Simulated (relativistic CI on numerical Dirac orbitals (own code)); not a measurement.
Method of calculation: Dirac-Coulomb-Breit CI, KLI orbitals optimised for each configuration, QED by a radiative potential, unscaled Slater integrals (own radial code, finite nucleus).

CI space (outside the closed core 1s2): 2s²2p⁴, 2s2p⁵, 2p⁶, 2s²2p³3s, 2s²2p³3p, 2s²2p³3d, 2p⁵3s, 2p⁵3p, 2s2p⁴3s, 2p⁵3d, 2s²2p³4s, 2s2p⁴3p, 2s²2p³4p, 2s²2p²3s², 2s²2p³4d, 2s2p⁴3d, 2s²2p³4f, 2s²2p²3s3p, 2s²2p³5s, 2s²2p²3s3d, 2s²2p³5p, 2s²2p²3p², 2s²2p³5d, 2s²2p³5f, 2s²2p³5g, 2s²2p²3p3d, 2s²2p²3d², 2s2p³3s², 2s2p⁴4s, 2s2p⁴4p, 2s2p³3s3p, 2s2p⁴4d, 2s2p⁴4f, 2s2p³3s3d, 2s2p³3p², 2s2p³3p3d. Levels of other configurations are missing.

At this charge energies of transitions that change n are usually good to better than 1 %, and those within a shell (Δn = 0) to a few per cent.

Outline of the computed level scheme of Ds CIII. Lowest level of each configuration: 2s²2p⁴ ³P2 at 0.0 eV; 2s2p⁵ ³P°2 at 10783.3 eV; 2s²2p³3s ³P°2 at 18221.8 eV; 2s²2p³3p ³D2 at 18447.1 eV; 2s²2p³3d ³D°2 at 21545.9 eV; 2p⁶ ¹S0 at 21802.9 eV; 2s²2p³4s ³P°2 at 27659.6 eV; 2s²2p³4p ³D2 at 27749.2 eV; 2s2p⁴3s ⁵P3 at 28895.6 eV.

Some strong electric-dipole decays among the lowest 45 levels: 2s²2p³3d ³D°3 → 2s²2p⁴ ³P2 (1.2e+16 s⁻¹); 2s²2p³3d ¹P°1 → 2s²2p⁴ ¹S0 (7.5e+15 s⁻¹); 2s²2p³3d ³D°2 → 2s²2p⁴ ³P2 (5.3e+15 s⁻¹); 2p⁶ ¹S0 → 2s2p⁵ ¹P°1 (3.0e+15 s⁻¹); 2s²2p³3s ¹D°2 → 2s²2p⁴ ¹D2 (1.8e+15 s⁻¹); 2s²2p³3s ³S°1 → 2s²2p⁴ ³P1 (1.6e+15 s⁻¹); 2s²2p³3s ¹P°1 → 2s²2p⁴ ³P2 (1.6e+15 s⁻¹); 2s2p⁵ ³P°0 → 2s²2p⁴ ³P1 (1.5e+15 s⁻¹).

LS names give the leading component of a level, which can be under half, so a name can repeat, a term be missing and a line seem to break the LS rules.

The calculation behind this took 3.8 s (wall time) on one thread (processor not recorded).
